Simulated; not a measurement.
**Abstraction of Cl: C2H4Cl2Si + GeH2(CH3) → C2H4ClSi + GeH2(CH3)Cl**

Species: C2H4Cl2Si `C=C[SiH](Cl)Cl`, singlet; GeH2(CH3), doublet; C2H4ClSi `C=C[SiH]Cl`, doublet; GeH2(CH3)Cl, singlet. A radical takes Cl: the energy is the difference in strength between the Si–Cl bond broken and the Ge–Cl bond made.

Shapes, held fixed at every level: PBE0-D4/def2-TZVP. Flexible molecules stand in one conformer, not always the lowest. Programs: an electronic-structure code. The zero-point and thermal change to 298 K, harmonic and unscaled (PBE0-D4/def2-TZVP), is +0.4 kJ/mol.

Q: Estimate ΔH(298 K) of this reaction.

A: The highest level, CCSD(T)/def2-TZVPP, gives ΔH(298 K) = +43.4 kJ/mol; the levels span +35.2 to +62.7. The column of differences is taken from that level and isn't an error. No measured value is set beside it here. Spin contamination: C2H4ClSi (⟨S²⟩ up to 0.87). Open shells run unrestricted. Relativity is left out for Ge. Outer-core shells of Ge are correlated in most correlated rows, in sets that cover them unevenly. Core time is wall time times threads, on shared x86 and Arm servers, and rough.

```json
{"level": "MP2/def2-TZVPP", "kind": "perturbation theory", "ΔH(298 K) (kJ/mol)": "+62.7", "less CCSD(T)/def2-TZVPP": "+19.3", "core time (sum over the molecules)": "–"}
{"level": "HF/def2-TZVPP", "kind": "Hartree–Fock", "ΔH(298 K) (kJ/mol)": "+35.6", "less CCSD(T)/def2-TZVPP": "-7.8", "core time (sum over the molecules)": "–"}
{"level": "PBE-D4/def2-TZVPP", "kind": "GGA", "ΔH(298 K) (kJ/mol)": "+35.2", "less CCSD(T)/def2-TZVPP": "-8.2", "core time (sum over the molecules)": "17 s"}
{"level": "r2SCAN-D4/def2-TZVPP", "kind": "meta-GGA", "ΔH(298 K) (kJ/mol)": "+37.8", "less CCSD(T)/def2-TZVPP": "-5.6", "core time (sum over the molecules)": "37 s"}
{"level": "BHLYP-D4/def2-TZVPP", "kind": "global hybrid", "ΔH(298 K) (kJ/mol)": "+42.8", "less CCSD(T)/def2-TZVPP": "-0.6", "core time (sum over the molecules)": "23 s"}
{"level": "PBE0-D4/def2-TZVPP", "kind": "global hybrid", "ΔH(298 K) (kJ/mol)": "+38.8", "less CCSD(T)/def2-TZVPP": "-4.6", "core time (sum over the molecules)": "22 s"}
{"level": "CCSD(T)/def2-SVP", "kind": "coupled cluster or CI", "ΔH(298 K) (kJ/mol)": "+44.5", "less CCSD(T)/def2-TZVPP": "+1.1", "core time (sum over the molecules)": "28 s"}
{"level": "CCSD(T)/def2-TZVPP", "kind": "coupled cluster or CI", "ΔH(298 K) (kJ/mol)": "+43.4", "less CCSD(T)/def2-TZVPP": "0.0", "core time (sum over the molecules)": "9.8 min"}
```

Wall times with 7 to 9 atoms in the input: PBE-D4/def2-TZVPP single point (4 runs), 0.9 to 2.7 s each; BHLYP-D4/def2-TZVPP single point (4 runs), 1.1 to 4.1 s each; PBE0-D4/def2-TZVPP single point (4 runs), 1.1 to 3.6 s each; CCSD(T)/def2-SVP single point (4 runs), 1.2 to 4.5 s each; r2SCAN-D4/def2-TZVPP single point (4 runs), 1.5 to 6 s each; PBE0-D4/def2-TZVP vibrational analysis (4 runs), 49 s to 1.7 min each; CCSD(T)/def2-TZVPP single point (4 runs), 29 to 95 s each. They ran on 2 to 4 threads of AMD EPYC 9R45 or Intel Xeon Platinum 8175M (where recorded). This isn't a like-for-like benchmark. Some hosts were shared, so the times are rough. The program was a development build.
